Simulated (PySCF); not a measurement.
HO$_{4}$S, charge -1, singlet, geometry from GFN2-xTB (a state made from the parent by changing its charge) (in this run its highest filled SCF level lies above zero, so its values depend strongly on the basis, on diffuse functions most of all). Base run: B3LYP/STO-3G (PySCF).

Geometry (Å):
```xyz
6

O     -0.6205     1.3423    -0.0671
S     -0.1354    -0.0278     0.0213
O      0.0218    -0.4917     1.3933
O     -0.7797    -0.9638    -0.8727
O      1.4369     0.0850    -0.5191
H      1.6993     0.6695     0.1835
```
Charge -1, spin multiplicity 1.
All else is at PySCF's defaults.
Base energy -690.50367 Eh.

Variants of this job, named by their change:

| change | ΔE vs base (kcal/mol) | <S^2> | SCF cycles | outcome |
|---|---|---|---|---|
| base | 0.000 | 0.000 | 9 | converged |
| charge = 0; multiplicity = 2 | -29.94 | 0.756 | 16 | converged |
| charge = -1; multiplicity = 5 | 353.2 | 6.006 | 23 | converged |
| reference = unrestricted | 0.000 | 0.000 | 9 | converged |
| charge = -2; multiplicity = 2 | 401.4 | 0.751 | 12 | converged |
| charge = 1; multiplicity = 1 | 187.8 | 0.000 | 20 | converged |
| charge = -1; multiplicity = 5; reference = restricted open-shell | - | - | 50 | not converged |
| charge = -1; multiplicity = 3 | 163.6 | 2.003 | 27 | converged |
| charge = -1; multiplicity = 3; reference = restricted open-shell | 164.1 | 2.000 | 33 | converged |
| charge = 0; multiplicity = 4 | 130.7 | 3.758 | 27 | converged |

Open shells are given as the SCF converged; they aren't shown to be the lowest states, and a large step between rows can be another state.

All states are at the same geometry, so the differences are vertical. Another spin state of an ion may lie lower. Anions depend strongly on diffuse functions, and one that lies above the neutral species isn't bound at this level. A row whose <S^2> is well above S(S+1) is a mixture of spin states.
